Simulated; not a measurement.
Reaction (formal exchange of groups at a B–B bond): `BB(C)C` + `C1C[SiH2]1` → `BC1C[SiH2]1` + `CBC`

Program: an electronic-structure code. Geometries: PBE0-D4/def2-TZVP. ΔE: electronic, gas phase. CCSD(T)/CBS adds triple-zeta CCSD(T) − MP2 to the extrapolated MP2 energy (def2 sets, frozen cores). Functionals use def2-TZVPP. B3LYP here is the variant with VWN-RPA as its local correlation; programs differ in this.

`BB(C)C`:

Z-matrix (Å, degrees):
```
C
B 1 1.574
H 1 1.092 2 116.2
H 1 1.101 2 105.3 3 -117.4
H 1 1.094 2 112.9 3 127.4
C 2 1.574 1 117.9 3 -157.0
B 2 1.652 1 121.0 3 23.0
H 6 1.101 2 105.3 1 85.5
H 6 1.092 2 116.2 1 -157.1
H 6 1.094 2 112.8 1 -29.7
H 7 1.202 2 122.3 1 86.1
H 7 1.202 2 122.3 1 -93.9
```

`C1C[SiH2]1`:

```xyz
9

C     0.609    0.694    0.274
C    -0.310   -0.426    0.806
Si   -0.286   -0.256   -1.034
H     1.675    0.543    0.402
H     0.301    1.711    0.492
H     0.185   -1.276    1.265
H    -1.188   -0.107    1.356
H    -1.440    0.365   -1.718
H     0.453   -1.248   -1.843
```

`BC1C[SiH2]1`:

```xyz
11

B     0.976   -0.900   -0.778
C    -0.297   -0.786    0.000
C    -0.457    0.049    1.254
Si   -0.321    1.127   -0.241
H     0.978   -1.433   -1.850
H     1.995   -0.439   -0.337
H    -1.216   -1.219   -0.393
H    -1.408   -0.028    1.769
H     0.399    0.065    1.922
H    -1.548    1.644   -0.878
H     0.898    1.919   -0.469
```

`CBC`:

Z-matrix (Å, degrees):
```
C
B 1 1.558
H 1 1.093 2 113.7
H 1 1.102 2 105.5 3 114.6
H 1 1.092 2 115.1 3 -128.0
C 2 1.557 1 123.5 3 143.0
H 2 1.204 1 118.3 3 -36.9
H 6 1.102 2 105.4 1 -101.6
H 6 1.093 2 113.8 1 143.8
H 6 1.093 2 115.0 1 15.7
```

| level | ΔE (kJ/mol) |
| --- | --- |
| B3LYP-D4 | -73.2 |
| B2PLYP | -76.9 |
| HF/def2-SVP | -59.8 |
| MP2/def2-TZVPP | -88.8 |

(1) What does CCSD(T)/CBS give? (Estimate.)

Largest T1 diagnostic among the species: 0.011.

## Answers

(1) The calculation gave: -79.6 kJ/mol. The listed levels differ from it by 6.4, 2.7, 19.8, -9.2 kJ/mol.

Leaving LDA and LC-ωPBE aside and taking each functional with its dispersion term where it has one, the values, not all of them listed here, spread over 11.1 kJ/mol, from PBE-QIDH to ωB97X-V. LDA lies −12.2 kJ/mol from PBE without D4. In def2-TZVPP, CCSD(T) changes the Hartree–Fock value by −20.4 kJ/mol (the triples alone add −5.2 kJ/mol) and MP2 changes it by −29.8 kJ/mol.

CCSD(T)/CBS has its own doubt, a few kJ/mol and more with outer-core shells, so smaller differences from it don't rank the levels.

Wall-clock times of runs on species here (9 to 12 atoms): LC-wPBE/def2-TZVPP single point (3 runs), 2.4 to 3.9 s each; PBE0-D4/def2-TZVPP single point (4 runs), 2.5 to 4.2 s each; B3LYP-D4/def2-TZVPP single point (4 runs), 3.6 to 7.5 s each; wB97X-V/def2-TZVPP single point (4 runs), 6.5 to 12 s each; PBE0-D4/def2-TZVP vibrational analysis (4 runs), 88 s to 3.2 min each; CCSD(T)/def2-TZVPP single point (4 runs), 25 s to 7.6 min each. They ran on 2 threads of Arm Neoverse V2 or Intel Xeon Platinum 8175M (where recorded). Some hosts were shared, so the times are rough. The program was a development build.
